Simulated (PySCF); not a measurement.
CH₈AlP (SMILES P.[CH3][AlH2]), singlet, at a GFN2-xTB geometry (such geometries of metal compounds can be far from the true shape).

Here is a job for PySCF.
```python
from pyscf import gto, scf, dft, solvent

mol = gto.M(
    atom='''
Al   -0.63182231   -0.18997562    0.81072501
H     0.24253712   -1.40285027    1.32107004
H    -2.00197296   -0.64355305    0.20681078
C    -0.28056921    1.65828207    1.45956267
H    -1.21019449    2.19408379    1.68884174
H     0.26799510    2.29616260    0.75431857
H     0.30662241    1.66198188    2.38688122
P     0.61655423   -0.56779514   -1.35540810
H     1.94500519   -0.84609973   -1.08758871
H     0.82955223   -0.32844541   -2.70623215
H     0.26924729   -1.89436202   -1.52978110
''',
    basis='6-31+g*',
    verbose=4,
)

mf = dft.RKS(mol)
mf.xc = 'pbe'
mf = mf.PCM()
mf.with_solvent.method = 'C-PCM'
mf.with_solvent.eps = 32.613
mf.kernel()
```

What does this run give for the HOMO-LUMO gap, Mulliken (on the basis functions themselves) charges in atom order, nuclear repulsion energy, total energy, HOMO energy?


```json
{
  "HOMO-LUMO gap": "5.34 eV",
  "Mulliken (on the basis functions themselves) charges in atom order": "Al1 0.35, H2 -0.16, H3 -0.15, C4 -1.02, H5 0.23, H6 0.23, H7 0.23, P8 -0.07, H9 0.12, H10 0.12, H11 0.12",
  "nuclear_repulsion_energy": "143.1112 Eh",
  "total_energy": "-626.264698 Ha",
  "HOMO energy": "-6.41 eV"
}
```
